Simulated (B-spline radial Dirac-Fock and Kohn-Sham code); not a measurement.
Model: Dirac-Fock energy differences between relaxed states, corrected for Breit and QED terms. Program: an atomic code on a B-spline grid. Free neutral atoms.

Task: Order these X-ray lines by photon energy, lowest first.
A. Bk Lγ3
B. Ba Kα2
C. Fm Lγ3
D. Ba Kβ3
E. Ag Kβ1
F. La Kβ2''

Result: A (24012.0 eV), E (24938.9 eV), C (26200.3 eV), B (31813.8 eV), D (36298.1 eV), F (38701.9 eV).

Values without a named source are computed, but for edge energies of neutral atoms, which are taken from tables.
